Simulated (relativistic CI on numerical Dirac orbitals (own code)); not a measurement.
Line list: Forbidden lines, Cf72+

Method of calculation: Dirac-Coulomb-Breit CI, separate exchange-only KLI orbitals for each configuration, model QED (radiative potential, 1s self-energy scaled to tabulated hydrogen-like ionisation energies), unscaled Slater integrals (own radial code, finite nucleus).

Configuration list (outside the closed core [Ne]): 3s²3p⁶3d⁸, 3s²3p⁵3d⁹, 3s²3p⁴3d¹⁰, 3s3p⁶3d⁹, 3p⁶3d¹⁰, 3s3p⁵3d¹⁰, 3s²3p⁶3d⁷4s, 3s²3p⁶3d⁷4p, 3s²3p⁴3d⁹4s, 3s²3p⁶3d⁷4d, 3s²3p⁵3d⁸4s, 3s²3p⁶3d⁷4f, 3s²3p⁴3d⁹4p, 3s²3p⁴3d⁹4d, 3s²3p⁵3d⁸4p, 3s²3p⁶3d⁶4s², 3s3p⁵3d⁹4s, 3s²3p⁶3d⁶4s4p, 3s²3p⁵3d⁸4d, 3s3p⁵3d⁹4p, 3s²3p⁵3d⁸4f, 3s²3p⁶3d⁷5s, 3s3p⁶3d⁸4s, 3s²3p⁶3d⁶4s4d, 3s²3p⁶3d⁶4p², 3s3p⁵3d⁹4d, 3s²3p⁵3d⁷4s², 3s²3p⁶3d⁷5p, 3p⁶3d⁹4s, 3s²3p⁶3d⁶4p4d, 3s²3p⁶3d⁷5d, 3s3p⁶3d⁸4p, 3s²3p⁵3d⁷4s4p, 3s²3p⁶3d⁷5f, 3s²3p⁶3d⁷5g, 3p⁶3d⁹4p. Levels of other configurations are missing.

| λ vac (Å) | Lower | Upper | Type | A (s⁻¹) | log gf |
| --- | --- | --- | --- | --- | --- |
| 3.5344 | 3s²3p⁶3d⁸ ³F4 [1] | 3s²3p⁶3d⁷4s ³F4 [56] | E2 | 8.40e+09 | -3.85 |
| 3.5423 | 3s²3p⁶3d⁸ ¹D2 [2] | 3s²3p⁶3d⁷4s ¹F3 [58] | E2 | 4.51e+10 | -3.23 |
| 3.5439 | 3s²3p⁶3d⁸ ³F4 [1] | 3s²3p⁶3d⁷4s ³P2 [55] | E2 | 4.59e+10 | -3.36 |
| 3.5445 | 3s²3p⁶3d⁸ ¹S0 [3] | 3s²3p⁶3d⁷4s ³D2 [61] | E2 | 3.97e+10 | -3.43 |
| 3.5448 | 3s²3p⁶3d⁸ ³F4 [1] | 3s²3p⁶3d⁷4s ¹H5 [53] | E2 | 9.07e+09 | -3.73 |
| 3.5481 | 3s²3p⁶3d⁸ ³F4 [1] | 3s²3p⁶3d⁷4s ³H6 [51] | E2 | 4.74e+10 | -2.93 |
| 3.5482 | 3s²3p⁶3d⁸ ¹D2 [2] | 3s²3p⁶3d⁷4s ³F4 [56] | E2 | 3.49e+10 | -3.23 |
| 3.5492 | 3s²3p⁶3d⁸ ³F4 [1] | 3s²3p⁶3d⁷4s ⁵P3 [50] | E2 | 1.81e+10 | -3.62 |
| 3.5555 | 3s²3p⁶3d⁸ ³F3 [4] | 3s²3p⁶3d⁷4s ⁵F3 [80] | E2 | 3.94e+10 | -3.28 |
| 3.5562 | 3s²3p⁶3d⁸ ³F4 [1] | 3s²3p⁶3d⁷4s ³F4 [47] | E2 | 1.98e+10 | -3.47 |
| 3.5599 | 3s²3p⁶3d⁸ ³F4 [1] | 3s²3p⁶3d⁷4s ⁵F5 [46] | E2 | 3.52e+10 | -3.13 |
| 3.5601 | 3s²3p⁶3d⁸ ¹D2 [2] | 3s²3p⁶3d⁷4s ³P1 [52] | E2 | 3.91e+10 | -3.65 |
| 3.5645 | 3s²3p⁶3d⁸ ³F4 [1] | 3s²3p⁶3d⁷4s ³F3 [45] | E2 | 1.77e+10 | -3.63 |
| 3.5649 | 3s²3p⁶3d⁸ ¹D2 [2] | 3s²3p⁶3d⁷4s ⁵P2 [48] | E2 | 2.52e+10 | -3.62 |
| 3.5680 | 3s²3p⁶3d⁸ ³F4 [1] | 3s²3p⁶3d⁷4s ⁵F4 [44] | E2 | 1.68e+10 | -3.54 |
| 3.5788 | 3s²3p⁶3d⁸ ³P1 [7] | 3s²3p⁶3d⁷4s ⁵F3 [80] | E2 | 1.69e+10 | -3.64 |
| 3.5821 | 3s²3p⁶3d⁸ ¹D2 [2] | 3s²3p⁶3d⁷4s ⁵F4 [44] | E2 | 1.00e+10 | -3.76 |
| 3.7939 | 3s²3p⁶3d⁸ ¹G4 [6] | 3s²3p⁶3d⁷4s ³D2 [61] | E2 | 4.25e+10 | -3.34 |
| 3.7988 | 3s²3p⁶3d⁸ ³P1 [7] | 3s²3p⁶3d⁷4s ³D1 [60] | E2 | 3.92e+10 | -3.59 |
| 3.8111 | 3s²3p⁶3d⁸ ³F4 [1] | 3s²3p⁶3d⁷4s ¹D2 [35] | E2 | 2.99e+10 | -3.49 |
| 3.8148 | 3s²3p⁶3d⁸ ³F4 [1] | 3s²3p⁶3d⁷4s ³D3 [34] | E2 | 4.34e+10 | -3.18 |
| 3.8232 | 3s²3p⁶3d⁸ ³F3 [4] | 3s²3p⁶3d⁷4s ¹H5 [53] | E2 | 1.97e+10 | -3.32 |
| 3.8249 | 3s²3p⁶3d⁸ ³F3 [4] | 3s²3p⁶3d⁷4s ³P1 [52] | E2 | 4.77e+10 | -3.50 |
| 3.8264 | 3s²3p⁶3d⁸ ³P2 [5] | 3s²3p⁶3d⁷4s ³F3 [57] | E2 | 3.70e+10 | -3.25 |
| 3.8271 | 3s²3p⁶3d⁸ ¹D2 [2] | 3s²3p⁶3d⁷4s ¹D2 [35] | E2 | 4.24e+10 | -3.33 |
| 3.8276 | 3s²3p⁶3d⁸ ¹G4 [6] | 3s²3p⁶3d⁷4s ¹F3 [58] | E2 | 4.43e+10 | -3.17 |
| 3.8282 | 3s²3p⁶3d⁸ ³F4 [1] | 3s²3p⁶3d⁷4s ³P2 [32] | E2 | 3.47e+10 | -3.42 |
| 3.8303 | 3s²3p⁶3d⁸ ³P1 [7] | 3s²3p⁶3d⁷4s ³F2 [59] | E2 | 3.28e+10 | -3.44 |
| 3.8305 | 3s²3p⁶3d⁸ ³F3 [4] | 3s²3p⁶3d⁷4s ⁵P2 [48] | E2 | 3.50e+10 | -3.41 |
| 3.8332 | 3s²3p⁶3d⁸ ¹G4 [6] | 3s²3p⁶3d⁷4s ³F3 [57] | E2 | 1.69e+10 | -3.58 |
| 3.8345 | 3s²3p⁶3d⁸ ¹G4 [6] | 3s²3p⁶3d⁷4s ³F4 [56] | E2 | 2.64e+10 | -3.28 |
| 3.8364 | 3s²3p⁶3d⁸ ³F3 [4] | 3s²3p⁶3d⁷4s ³F4 [47] | E2 | 4.91e+10 | -3.01 |
| 3.8389 | 3s²3p⁶3d⁸ ³P2 [5] | 3s²3p⁶3d⁷4s ³P2 [55] | E2 | 5.97e+10 | -3.18 |
| 3.8418 | 3s²3p⁶3d⁸ ¹D2 [2] | 3s²3p⁶3d⁷4s ¹P1 [33] | E2 | 1.00e+11 | -3.18 |
| 3.8443 | 3s²3p⁶3d⁸ ¹D2 [2] | 3s²3p⁶3d⁷4s ³P2 [32] | E2 | 2.43e+10 | -3.57 |
| 3.8460 | 3s²3p⁶3d⁸ ³F3 [4] | 3s²3p⁶3d⁷4s ³F3 [45] | E2 | 6.06e+10 | -3.03 |
| 3.8468 | 3s²3p⁶3d⁸ ¹G4 [6] | 3s²3p⁶3d⁷4s ¹H5 [53] | E2 | 8.18e+10 | -2.70 |
| 3.8470 | 3s²3p⁶3d⁸ ³F4 [1] | 3s²3p⁶3d⁷4s ³F4 [31] | E2 | 9.57e+10 | -2.72 |
| 3.8491 | 3s²3p⁶3d⁸ ³P1 [7] | 3s²3p⁶3d⁷4s ³P2 [55] | E2 | 3.54e+10 | -3.41 |
| 3.8506 | 3s²3p⁶3d⁸ ¹G4 [6] | 3s²3p⁶3d⁷4s ³H6 [51] | E2 | 8.74e+09 | -3.60 |
| 3.8533 | 3s²3p⁶3d⁸ ³P2 [5] | 3s²3p⁶3d⁷4s ³F4 [47] | E2 | 2.76e+10 | -3.26 |
| 3.8534 | 3s²3p⁶3d⁸ ³F4 [1] | 3s²3p⁶3d⁷4s ⁵F5 [30] | E2 | 2.71e+10 | -3.18 |
| 3.8602 | 3s²3p⁶3d⁸ ¹G4 [6] | 3s²3p⁶3d⁷4s ³F4 [47] | E2 | 2.09e+10 | -3.38 |
| 3.8633 | 3s²3p⁶3d⁸ ¹D2 [2] | 3s²3p⁶3d⁷4s ³F4 [31] | E2 | 3.46e+10 | -3.16 |
| 3.8641 | 3s²3p⁶3d⁸ ¹S0 [3] | 3s²3p⁶3d⁷4s ¹D2 [35] | E2 | 3.87e+10 | -3.36 |

Terms are leading LS components. Brackets give the number of a level in order of energy, since labels repeat. The list gives strong lines, with weight on those to low levels, among the lowest 400 of 7795 levels, so that lines to higher ones, which can be the strongest, are missing. Levels whose partners in the same complex of configurations lie outside the list can be far off, and so can their lines. Rates are taken at the computed energies, electric ones in the length gauge.

At this charge energies of transitions that change n are usually good to better than 1 %, and those within a shell (Δn = 0) to a few per cent.

LS names give the leading component of a level, which can be under half, so a name can repeat, a term be missing and a line seem to break the LS rules.

The run behind this took 18 s on one thread (processor not recorded).
